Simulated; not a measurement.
System: CH₈ClNSi₂, net charge 0, singlet state. SMILES: Cl[SiH](N[SiH3])C
Structure (B3LYP-D3(BJ)/def2-TZVP minimum search):
```xyz
13

Si     0.6194     0.4621    -0.5705
C      1.5142    -1.1142    -0.9724
Cl     1.2633     1.0615     1.3231
N     -1.0862     0.2670    -0.6236
Si    -2.0752    -0.9955     0.0393
H      0.9671     1.5715    -1.4799
H      1.2335    -1.4690    -1.9662
H      2.5924    -0.9485    -0.9526
H      1.2811    -1.8954    -0.2481
H     -1.5857     1.1041    -0.8959
H     -2.8239    -0.5511     1.2391
H     -1.1775    -2.1096     0.4098
H     -3.0628    -1.4643    -0.9619
```
Charge 0, spin multiplicity 1.

Property: vertical triplet-singlet gap (E(triplet) - E(singlet); each state is the SCF solution reached for its spin), in eV. Valence correlation only, unless marked. UHF or UKS for open shells. Spin-orbit coupling is left out. No relativistic terms. CBS marks a two-point X^-3 extrapolation of the correlation energy; Hartree-Fock from the larger set. The bracket is a focal-point correction in the basis named.

RI-MP2/CBS(aug-cc-pV(T+d)Z,aug-cc-pV(Q+d)Z)+[CCSD(T)-MP2]/aug-cc-pV(T+d)Z gives 6.38 eV.

Task: Another calculation gave 5.80 eV. Which level was it?
A. r2SCAN/def2-TZVPD
B. wB97X-V/def2-TZVPD
C. B3LYP/def2-TZVPD
D. B2PLYP/def2-TZVPD

Result: A, r2SCAN/def2-TZVPD. The others give 6.26 (B2PLYP), 5.97 (B3LYP), 6.55 (wB97X-V) eV.
